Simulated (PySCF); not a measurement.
Here is a job for PySCF.
```python
from pyscf import gto, scf, dft

mol = gto.Mole()
mol.atom = '''
    C    -0.975113    1.580979   -0.942033
    C    -0.962320    0.535226    0.110855
    C    -1.972279   -0.547389    0.090582
    C     0.153447    0.422744    1.075148
    C     1.003495   -0.561588    0.275716
    C     2.073049    0.068607   -0.578981
    O     0.775138   -1.754800    0.283907
    H    -1.969070    2.028752   -1.007776
    H    -0.256626    2.370870   -0.733048
    H    -0.757602    1.163877   -1.931766
    H    -2.621787   -0.472754   -0.777751
    H    -2.589349   -0.529728    0.993329
    H    -1.467994   -1.520467    0.079468
    H    -0.161809   -0.033175    2.013891
    H     0.674219    1.361812    1.249294
    H     1.659564    0.858654   -1.199860
    H     2.533238   -0.687463   -1.210241
    H     2.834436    0.506553    0.065476
'''
mol.basis = 'sto-3g'
mol.charge = 0
mol.spin = 1
mol.verbose = 4
mol.build()

mf = dft.UKS(mol)
mf.xc = 'camb3lyp'
mf.kernel()
```

Task: What does this run give for the nuclear repulsion energy, Mulliken (on the basis functions themselves) charges in atom order?

Result: 
| Item | Result |
|---|---|
| nuclear repulsion energy | 311.2558 Eh |
| Mulliken (on the basis functions themselves) charges in atom order | C1 -0.25, C2 0.03, C3 -0.25, C4 -0.18, C5 0.17, C6 -0.26, O7 -0.20, H8 0.09, H9 0.08, H10 0.08, H11 0.08, H12 0.08, H13 0.09, H14 0.09, H15 0.08, H16 0.09, H17 0.09, H18 0.09 |

The nuclear repulsion energy follows from the geometry alone. The charges belong to the state on which the SCF converged, which isn't shown to be the lowest.

Task: Roughly what does it cost on one core?

Result: roughly 15 core-seconds.
